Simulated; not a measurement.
Reactions of C2H9AlGe, SMILES `[CH3][GeH2][CH2][AlH2]`.

Computed with an electronic-structure code on PBE0-D4/def2-TZVP structures; ΔE is electronic, products minus reactants. CCSD(T)/CBS adds triple-zeta CCSD(T) − MP2 to the extrapolated MP2 energy (def2 sets, frozen cores). This one scheme is used for every species. For Br, Ge outer-core shells are correlated without core-valence functions, which leaves a few kJ/mol of doubt a bond. Scalar relativity is left out up to krypton. One conformer a species, not always the lowest. Close contacts that the SMILES don't draw, and that count in the energies: Al···F 1.99 Å in `[F][Al]([F])[S][AlH2]`.

```
                                                                                    reaction  CCSD/CBS(def2) (kJ/mol)
                            `[CH3][GeH2][CH2][AlH2]` + HBr → `[CH3][GeH2][CH2]Br` + `[AlH3]`                       69
`[CH3][GeH2][CH2][AlH2]` + `[F][Al]([F])[SH]` → `[F][Al]([F])[S][AlH2]` + `[CH3][GeH2][CH3]`                     -141
                       `[CH3][GeH2][CH2][AlH2]` + `C=N` → `C=[N][GeH2][CH3]` + `[CH3][AlH2]`                       -7
                          `[CH3][GeH2][CH2][AlH2]` + H₂S → `[CH3][GeH2][SH]` + `[CH3][AlH2]`                      -52
                           `[CH3][GeH2][CH2][AlH2]` + H–F → `[F][AlH2]` + `[CH3][GeH2][CH3]`                     -185
                        `[CH3][GeH2][CH2][AlH2]` + `BC` → `C[BH][GeH2][CH3]` + `[CH3][AlH2]`                        5
                     `[CH3][GeH2][CH2][AlH2]` + `OC=S` → `[CH3][GeH2][O]C=S` + `[CH3][AlH2]`                      -43
                             `[CH3][GeH2][CH2][AlH2]` + H–F → `F[CH2][AlH2]` + `[CH3][GeH3]`                      119
         `[CH3][GeH2][CH2][AlH2]` + `C1N[SiH2]1` → `[AlH2][N]1C[SiH2]1` + `[CH3][GeH2][CH3]`                     -112
                                   `[CH3][GeH2][CH2][AlH2]` + H₂ → `[AlH2][CH2][GeH3]` + CH₄                      -42
```

**Question.** Give the CCSD(T)/CBS values in the same order. (An estimate is asked.)

**Answer.** The program gave: 71, -141, -4, -49, -179, 8, -40, 125, -109, -36 kJ/mol.

Largest T1 diagnostic: 0.018, for `OC=S`.

Wall-clock times of runs on species here (2 to 13 atoms): PBE0-D4/def2-TZVP relaxation (25 runs), 0.15 s to 3.3 min each on 2 to 4 threads, plus one NVIDIA H100 GPU for one of the runs; PBE0-D4/def2-TZVP vibrational analysis (20 runs), 0.15 s to 4.2 min each on 2 to 4 threads. They ran on various AMD EPYC, Arm Neoverse and Intel Xeon processors (where recorded). Some hosts and some GPUs were shared, and the program was a development build.
